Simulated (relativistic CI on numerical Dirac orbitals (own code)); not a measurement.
**Radial parameters of Rn LXVII**

Method of calculation: Dirac-Coulomb-Breit CI, orbitals from a KLI potential per configuration, QED by a radiative potential, unscaled Slater integrals (own radial code, finite nucleus).

Slater integrals F^k, G^k are unscaled and averaged over j, outside the closed core [Ne]; ζ comes from projecting the Hamiltonian with its Breit term on Σ l·s of the shell.

- 3s2.3p6.3d2: F^2(3d,3d) = 741610, F^4(3d,3d) = 479780, ζ(3d) = 494510 cm⁻¹; <r>(3d) = 0.1382, <r^2>(3d) = 0.02208 (bohr units).
- 3s2.3p5.3d3: ζ(3p) = 3.7958e+06, F^2(3d,3d) = 740850, F^4(3d,3d) = 479270, F^2(3p,3d) = 636940, G^1(3p,3d) = 668550, G^3(3p,3d) = 448570, ζ(3d) = 491420 cm⁻¹; <r>(3p) = 0.154, <r^2>(3p) = 0.02758, <r>(3d) = 0.1383, <r^2>(3d) = 0.02212 (bohr units).
- 3s.3p6.3d3: F^2(3d,3d) = 740600, F^4(3d,3d) = 479100, G^2(3s,3d) = 528480, ζ(3d) = 493250 cm⁻¹; <r>(3s) = 0.1543, <r^2>(3s) = 0.02732, <r>(3d) = 0.1384, <r^2>(3d) = 0.02213 (bohr units).

**Question.** Give the Racah parameters of the d shell in 3s2.3p6.3d2.

**Answer.** B = F²/49 − 5F⁴/441 = 9695 cm⁻¹ and C = 35F⁴/441 = 38077 cm⁻¹.

Averages of the first 10 configurations, taken without configuration mixing, which lowers the lowest level and can move excited configurations by several eV; other configurations of the list can lie among them:

| Configuration | Parity | States | Average energy above the lowest level (eV) |
| --- | --- | --- | --- |
| 3s2.3p6.3d2 | even | 45 | 191.6 |
| 3s2.3p5.3d3 | odd | 720 | 867.4 |
| 3s.3p6.3d3 | even | 240 | 1623.4 |
| 3s2.3p6.3d.4s | even | 20 | 3067.7 |
| 3s2.3p6.3d.4p | odd | 60 | 3358.9 |
| 3s2.3p6.3d.4d | even | 100 | 3632.8 |
| 3s2.3p5.3d2.4s | odd | 540 | 3731.0 |
| 3s2.3p6.3d.4f | odd | 140 | 3802.9 |
| 3s2.3p5.3d2.4p | even | 1620 | 4022.7 |
| 3s2.3p5.3d2.4d | odd | 2700 | 4295.7 |

Timing: the calculation behind this took 0.9 s (wall time) on one thread of Intel Xeon 6975P-C (Granite Rapids). The host was shared with other jobs.
